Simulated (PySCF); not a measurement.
CH3O3Re, singlet, at a GFN2-xTB geometry (such geometries of metal compounds can be far from the true shape) (core potentials on Re).

Here is a job for PySCF.
```python
from pyscf import gto, scf

mol = gto.M(
    atom='''
Re    0.06874118   -0.12694771   -0.06206747
O     1.20409994    0.71141375   -0.92250863
O     0.49430691   -0.80148520    1.38573825
O    -1.28320559   -0.67670116   -0.83812129
C    -0.89001532    1.64363512    0.80360865
H    -0.15488768    2.19502798    1.39106321
H    -1.71349648    1.32519993    1.44394246
H    -1.26872215    2.27322082   -0.00246365
''',
    basis='def2-svp',
    ecp={'Re': 'def2-svp'},
    verbose=4,
)

mf = scf.RHF(mol)
mf = mf.density_fit(auxbasis='def2-universal-jkfit')
mf.kernel()
```

**Question.** Give the HOMO energy at the level DF-HF/def2-SVP run with PySCF.

**Answer.** -13.51 eV

**Question.** Predict the total energy from DF-HF/def2-SVP.

**Answer.** -341.4709 Eh

**Question.** What is the computed Mulliken (on the basis functions themselves) charges in atom order (DF-HF/def2-SVP)?

**Answer.** Re1 1.50, O2 -0.48, O3 -0.48, O4 -0.48, C5 -0.39, H6 0.11, H7 0.11, H8 0.11
